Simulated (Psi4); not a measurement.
# MP2, SCS-MP2 and SOS-MP2 from spin components

System: CH7Si2, charge +1, singlet, geometry from GFN2-xTB (a state made from the parent by changing its charge). Level: MP2/3-21G run with Psi4 1.11. Sums are taken with unrounded values, so a last digit can differ.

The Psi4 input:
```
memory 2 GB

molecule {
1 1
  Si    1.62280007    0.32618067   -0.17623239
  C     0.09040904   -0.65242915   -0.48398926
  Si   -1.58603778   -0.01079741    0.38995430
  H     2.51182402    0.05970320    0.94661269
  H     2.00416292    1.46640307   -0.99879399
  H    -0.13260622   -0.69193655   -1.55384696
  H     0.22063429   -1.68534582   -0.14905943
  H    -2.60247708   -0.97497741   -0.00818832
  H    -1.78291980    1.33434507   -0.14118041
  H    -1.27574459   -0.00898211    1.81628538
}

set basis 3-21g

energy('mp2')
print_variables()
```

It gave an SCF energy of -616.220875 Eh, a same-spin correlation energy of -0.035581 Eh and an opposite-spin one of -0.170904 Eh.

Q: Work out the MP2, SCS-MP2 (6/5 and 1/3) and SOS-MP2 (1.3 and 0) correlation and total energies.

A: MP2: -0.170904 + (-0.035581) = -0.206484 Eh, total -616.427360 Eh, as the program printed. SCS-MP2: 1.2 × (-0.170904) + (-0.035581)/3 = -0.216945 Eh, total -616.437820 Eh. SOS-MP2: 1.3 × (-0.170904) = -0.222175 Eh, total -616.443050 Eh. Opposite spins carry 83 % of the MP2 correlation; same-spin pairs are already kept apart by exchange.
